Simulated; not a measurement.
C2H7AlO (SMILES [CH3][Al]([CH3])[OH]), singlet, at a GFN2-xTB geometry (such geometries of metal compounds can be far from the true shape); CCSD/STO-3G.

A correct input:

Here is a job for the program.
Input:
```yaml
crystal:
  periodic: [false, false, false]
  atoms:
    - {symbol: Al, position_ang: [0.04367935, -0.01071840, 0.02948782]}
    - {symbol: C, position_ang: [-1.44752066, -1.34195573, 0.04740224]}
    - {symbol: H, position_ang: [-1.11874466, -2.31455965, -0.32848525]}
    - {symbol: H, position_ang: [-2.30192831, -1.03442102, -0.55700306]}
    - {symbol: H, position_ang: [-1.81385232, -1.51596260, 1.06270237]}
    - {symbol: C, position_ang: [0.01448756, 1.69360541, -1.01483942]}
    - {symbol: H, position_ang: [0.85812912, 1.75048597, -1.70790879]}
    - {symbol: H, position_ang: [0.09954629, 2.56465910, -0.35957311]}
    - {symbol: H, position_ang: [-0.89618418, 1.81920068, -1.60203496]}
    - {symbol: O, position_ang: [1.38167833, -0.33904782, 0.93276771]}
    - {symbol: H, position_ang: [2.14997442, -0.52757875, 1.45144254]}
basis:
  gaussian:
    orbitals: STO-3G
magnetization: {spin_polarized: false}
correlation: {method: ccsd}
```

It converges to -391.99430 Eh.

Edit:
```diff
 correlation: {method: ccsd}
+scf:
+  occupations: {method: fixed}
```

Task: Predict the outcome of the edited job.

Result: A plane-wave key was typed in a Gaussian-basis run. The program stops before any SCF cycle: `Error: invalid value for 'basis.gaussian': such a run doesn't read scf.occupations; remove what it names`.

Edit:
```diff
     orbitals: STO-3G
-magnetization: {spin_polarized: false}
+magnetization: {spin_polarized: true, initial_magnetization: 1}
 correlation: {method: ccsd}
```

Task: Predict the outcome of the edited job.

Result: initial_magnetization was given the multiplicity, not the unpaired electrons. The program stops before any SCF cycle: `Error: a molecule whose nuclei and cores have a total charge of 40 cannot have a net charge of 0 together with 1 unpaired electrons`.

Edit:
```diff
   gaussian:
-    orbitals: STO-3G
+    orbitals_basis: STO-3G
 magnetization: {spin_polarized: false}
```

Task: Predict the outcome of the edited job.

Result: A key is misspelt. The program stops before any SCF cycle: `Error: YAML parse error: error: line 17 column 5: unknown field 'orbitals_basis', expected one of orbitals, fitting, final_grid, nuclear_model, ghost_atoms, point_charges, symmetry_tolerance_ang, pivot_positions_ang, initial_orbitals, maximum_overlap, occupati`.

Edit:
Input:
```diff
   atoms:
-    - {symbol: Al, position_ang: [0.04367935, -0.01071840, 0.02948782]}
-    - {symbol: C, position_ang: [-1.44752066, -1.34195573, 0.04740224]}
-    - {symbol: H, position_ang: [-1.11874466, -2.31455965, -0.32848525]}
-    - {symbol: H, position_ang: [-2.30192831, -1.03442102, -0.55700306]}
-    - {symbol: H, position_ang: [-1.81385232, -1.51596260, 1.06270237]}
-    - {symbol: C, position_ang: [0.01448756, 1.69360541, -1.01483942]}
-    - {symbol: H, position_ang: [0.85812912, 1.75048597, -1.70790879]}
-    - {symbol: H, position_ang: [0.09954629, 2.56465910, -0.35957311]}
-    - {symbol: H, position_ang: [-0.89618418, 1.81920068, -1.60203496]}
-    - {symbol: O, position_ang: [1.38167833, -0.33904782, 0.93276771]}
-    - {symbol: H, position_ang: [2.14997442, -0.52757875, 1.45144254]}
+    - {symbol: Al, position_ang: [0.08254201, -0.02025484, 0.05572390]}
+    - {symbol: C, position_ang: [-2.73541761, -2.53592880, 0.08957725]}
+    - {symbol: H, position_ang: [-2.11412101, -4.37388384, -0.62074716]}
+    - {symbol: H, position_ang: [-4.35001406, -1.95477243, -1.05258323]}
+    - {symbol: H, position_ang: [-3.42768412, -2.86475413, 2.00821643]}
+    - {symbol: C, position_ang: [0.02737752, 3.20045039, -1.91776856]}
+    - {symbol: H, position_ang: [1.62162902, 3.30793907, -3.22747986]}
+    - {symbol: H, position_ang: [0.18811522, 4.84650330, -0.67949470]}
+    - {symbol: H, position_ang: [-1.69354266, 3.43779105, -3.02740732]}
+    - {symbol: O, position_ang: [2.61099364, -0.64070752, 1.76267551]}
+    - {symbol: H, position_ang: [4.06286283, -0.99697935, 2.74282889]}
 basis:
```

Task: What does the program do after this edit?

Result: Coordinates in bohr were typed under position_ang. The run stops with an error: `Error: not converged in 300 cycles: update norm 1.594e-5, energy change -1.599e-4 eV, smallest ratio of the change in the update to the step in singles and doubles: 6.1e-3`.
